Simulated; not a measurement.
Reactions of C$_{4}$H$_{10}$O, SMILES `CCCCO`.

Gas-phase electronic energies from the program, PBE0-D4/def2-TZVP geometries. CBS: MP2 limit from def2 TZ/QZ plus the TZ coupled-cluster correction, frozen cores. This one scheme is used for every species. DFT in def2-TZVPP. B3LYP here is the variant with VWN-RPA as its local correlation; programs differ in this. def2 core potentials past Kr. For Mg, Sn outer-core shells are correlated without core-valence functions, which leaves a few kJ/mol of doubt a bond. Each species was taken in one conformer, which may not be the lowest.

| reaction | B3LYP-D4 (eV) |
| --- | --- |
| `CCCCO` + `CCl` → `OCCCCl` + `CC` | -0.09 |
| `CCCCO` + `[CH3][Mg][OH]` → `C[O][Mg][CH3]` + `CCCO` | 0.51 |
| `CCCCO` + `B1C=C1` → `OCB1C=C1` + `CCC` | -0.31 |
| `CCCCO` + `FCSS` → `CSSCF` + `CCCO` | -0.09 |
| `CCCCO` + NH₃ → `NCCO` + `CC` | 0.27 |
| `CCCCO` + `[SH][SnH3]` → `CC[S][SnH3]` + `CCO` | 0.07 |
| `CCCCO` + `CCCCC` → `CCCC(C)CCC` + CH₃OH | 0.11 |
| `CCCCO` + `CCC` → `CCCCCCC` + H₂O | -0.37 |
| `CCCCO` + `NN` → `CCNN` + `CCO` | 0.11 |
| `CCCCO` + `CCCS` → `CCCCCCCS` + H₂O | -0.35 |

(1) Give the CCSD(T)/CBS values in the same order. (Best estimate.)

Largest T1 diagnostic: 0.012, for `[SH][SnH3]`.

Results:

(1) Computed: -0.08, 0.61, -0.24, -0.06, 0.34, 0.10, 0.08, -0.50, 0.17, -0.48 eV.

Wall-clock times of runs on species here: PBE0-D4/def2-TZVP vibrational analysis (18 runs), 0.8 s to 6.6 min each. They ran on 2 to 4 threads of various AMD EPYC, Arm Neoverse and Intel Xeon processors (where recorded). Some shared hosts; development build.
